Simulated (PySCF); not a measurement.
Several orderings of computed values.

Each SMILES stands for a single optimised conformer of the isolated species, non-relativistic unless stated. Electronic properties by PySCF.

Dipoles, sizes and rotational constants follow the conformer. The torsions of the flexible species, by atom-mapped SMILES:
- `[CH3:1][C:2](=[S:3])[C@H:4]([CH3:5])[F:6]`: C1–C2–C4–C5 108°
- `[CH3:1]/[CH:2]=[C:3](/[F:4])[S:5][CH3:6]`: C2–C3–S5–C6 -166°
- `[CH3:1][C@@H:2]1[S:3][C@@H:4]1[CH2:5][F:6]`: S3–C4–C5–F6 -158°
- `[CH2:1]=[C:2]([F:3])[SiH2:4][NH:5][CH3:6]`: C1–C2–Si4–N5 -146°, C2–Si4–N5–C6 180°
- `[F:1][CH:2]([F:3])[SiH2:4][O:5][SiH2:6][O:7][SiH3:8]`: F1–C2–Si4–O5 70°, C2–Si4–O5–Si6 -12°, Si4–O5–Si6–O7 26°, O5–Si6–O7–Si8 -14°
- `[CH3:1][C:2](=[O:3])[O:4][SiH2:5][C:6](=[O:7])[OH:8]`: C1–C2–O4–Si5 -179°, C2–O4–Si5–C6 -179°, O4–Si5–C6–O7 -2°, H–O8–C6–Si5 180°
- `[CH3:1][C:2](=[O:3])/[CH:4]=[CH:5]\[C:6](=[O:7])[O-:8]`: C1–C2–C4–C5 -3°, C4–C5–C6–O7 91°
- `[CH3:1][C:2](=[O:3])[c:4]1[cH:5][n:6]([CH3:7])[n:8][n:9]1`: C1–C2–C4–C5 -179°

The conformers of `F[C@@H]1CN[SiH2]C1` aren't listed.

Question: Rank by HOMO–LUMO gap, highest first (PBE0/def2-SVPD at GFN2-xTB geometries).
A. `Cc1nsnc1F`
B. `F[C@@H]1CN[SiH2]C1`
C. `C[C@@H]1S[C@@H]1CF`
D. `C([C@@H](F)C)(=S)C`
E. `C(/F)(=C\C)SC`

Answer: B (7.14 eV), C (6.66 eV), E (6.34 eV), A (6.13 eV), D (4.37 eV).

Q: Give the two extremes of that set in kcal/mol.

A: `CC(=S)[C@H](C)F`: 101 kcal/mol; `F[C@@H]1CN[SiH2]C1`: 165 kcal/mol.

Question: Rank by lowest singlet excitation, highest first (TDDFT PBE0/def2-SVPD at GFN2-xTB geometries).
A. `C[C@@H]1S[C@@H]1CF`
B. `C=C(F)[SiH2]NC`
C. `Cl[C@H]1C2(CC2)[C@@H]1Cl`
D. `CC(=S)[C@H](C)F`

Answer: C (6.30 eV), B (5.50 eV), A (4.91 eV), D (2.59 eV).

Question: Rank by lowest triplet excitation (Tamm–Dancoff), highest first (TDA PBE0/def2-SVPD at GFN2-xTB geometries).
A. `c1(F)c(nsn1)C`
B. `C/C=C(/F)SC`
C. `Cl[C@@H]1[C@@H](Cl)C12CC2`
D. `[C@H]1([C@H](C)S1)CF`
E. `C=C(F)[SiH2]NC`

Answer: C (5.73 eV), D (4.45 eV), E (4.25 eV), B (3.97 eV), A (3.81 eV).

Question: Rank by smallest rotational constant, highest first (GFN2-xTB).
A. `CC(=S)[C@H](C)F`
B. `CC(=O)/C=C\C(=O)[O-]`
C. `C=C(F)[SiH2]NC`
D. `[SiH2](C(F)F)O[SiH2]O[SiH3]`
E. `CC(=O)c1cn(C)nn1`
F. `Cc1nsnc1F`
G. `CC(=O)O[SiH2]C(=O)O`

Answer: A (1.608 GHz), F (1.438 GHz), C (1.306 GHz), B (1.207 GHz), E (0.871 GHz), G (0.725 GHz), D (0.557 GHz).

Question: Rank by static isotropic polarisability, lowest first (PBE0/def2-SVPD at GFN2-xTB geometries).
A. `C[C@@H]1S[C@@H]1CF`
B. `C/C=C(/F)SC`
C. `Cl[C@@H]1[C@@H](Cl)C12CC2`
D. `CC(=O)O[SiH2]C(=O)O`
E. `C[C@@H](C(C)=S)F`
F. `Cc1nsnc1F`

Answer: F (64.6 au), A (67.9 au), E (71.2 au), B (73.1 au), D (75.0 au), C (83.9 au).

Q: Give the two extremes of that set as polarisability volumes in Å³.

A: `Cc1nsnc1F`: 9.58 Å³; `Cl[C@@H]1[C@@H](Cl)C12CC2`: 12.44 Å³.

Question: Rank by dipole moment, highest first (PBE0/def2-SVPD at GFN2-xTB geometries).
A. `C=C(F)[SiH2]NC`
B. `C1C2(C1)[C@H](Cl)[C@H]2Cl`
C. `C[C@@H]1S[C@@H]1CF`
D. `Cc1nsnc1F`
E. `[C@H](C(=S)C)(F)C`

Answer: B (1.90 D), D (1.68 D), E (1.28 D), A (0.99 D), C (0.65 D).

Q: By how much do the two ends of that ranking differ?

A: By 1.25 D, between `Cl[C@@H]1[C@@H](Cl)C12CC2` and `C[C@@H]1S[C@@H]1CF`.

Cost: 11 timed runs behind this (inputs of 10 to 16 atoms) needed 14 s to 1.9 min of wall time each (median 29 s), on one thread of various AMD EPYC, Arm Neoverse and Intel Xeon processors (where recorded). Some hosts were shared with other jobs.
